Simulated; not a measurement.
All-electron atom: Re III in [Xe] 4f14 5d3 6s2 (not the ground configuration).

Method: scalar-relativistic Kohn-Sham, BLYP, spin-polarised, spherical densities, finite nucleus; open shells are filled with parallel spins first (spin-orbit coupling, left out, can overturn this in heavy ions); Fermi nuclear charge, rms radius 5.3698 fm; computed with a radial shooting solver on a logarithmic mesh with Libxc functionals.

Energy parts (hartree):
part                       energy
total                 -16689.3503
kinetic                18436.7555
electron-nucleus      -41244.7308
Hartree                 6449.2093
exchange-correlation    -330.5843

Orbitals (lengths in bohr, moments of r in powers of bohr; <r^-3> diverges for s and p1/2):
orbital  occ.  eigenvalue (hartree)      <r>   <1/r>  <r^-3>       <r^4>
1s down     1             -2633.708  0.01804   88.72       -   5.458e-07
1s up       1             -2633.708  0.01804   88.72       -   5.458e-07
2s up       1             -457.3792  0.07622   20.76       -  0.00008167
2s down     1             -457.3727  0.07622   20.76       -  0.00008167
2p up       3             -399.3762  0.06834   18.75   20800  0.00006451
2p down     3             -399.3710  0.06834   18.75   20810  0.00006451
3s up       1             -106.5363   0.1975   7.690       -    0.002992
3s down     1             -106.5342   0.1974   7.690       -    0.002992
3p up       3             -89.42622   0.1979   7.086    4664    0.003231
3p down     3             -89.42388   0.1979   7.086    4664    0.003231
3d up       5             -69.99802   0.1792   6.691   595.5    0.002493
3d down     5             -69.99362   0.1792   6.691   595.5    0.002493
4s up       1             -22.89575   0.4406   3.274       -     0.06963
4s down     1             -22.88953   0.4406   3.274       -     0.06962
4p up       3             -17.28137   0.4686   2.972    1091     0.09289
4p down     3             -17.27552   0.4686   2.971    1091     0.09283
4d up       5             -10.23070   0.5001   2.648   119.7      0.1351
4d down     5             -10.22381   0.4999   2.648   119.7      0.1346
5s up       1              -3.99397    1.033   1.297       -       2.088
5s down     1              -3.94066    1.028   1.305       -       2.054
5p up       3              -2.57971    1.195   1.100   166.4       3.929
5p down     3              -2.51299    1.190   1.107   169.3       3.892
4f up       7              -2.40580   0.5806   2.163   20.95      0.3975
4f down     7              -2.39305   0.5778   2.169   21.06      0.3843
5d up       3              -0.97656    1.677  0.7693   10.10       18.12
5d down     0              -0.90443    1.703  0.7619   9.965       20.02
6s up       1              -0.84263    2.569  0.4971       -       79.55
6s down     1              -0.80352    2.630  0.4826       -       87.82
6p up       0              -0.56366    3.191  0.3966   21.57       192.3
6p down     0              -0.54186    3.277  0.3834   19.51       213.2

The highest occupied level is 6s down at -21.865 eV. The configuration is held as typed, so some empty levels lie below it. The electron density at the nucleus is 1.65e+06 e/bohr^3 (large components only). The spin density at the nucleus is -2.21 e/bohr^3 (1s -0.08, 2s -1.28, 3s 0.14, 4s 1.40, 5s -14.20, 6s 11.81).

Timing: the calculation behind this needed 0.34 s of wall time on one thread (processor not recorded).
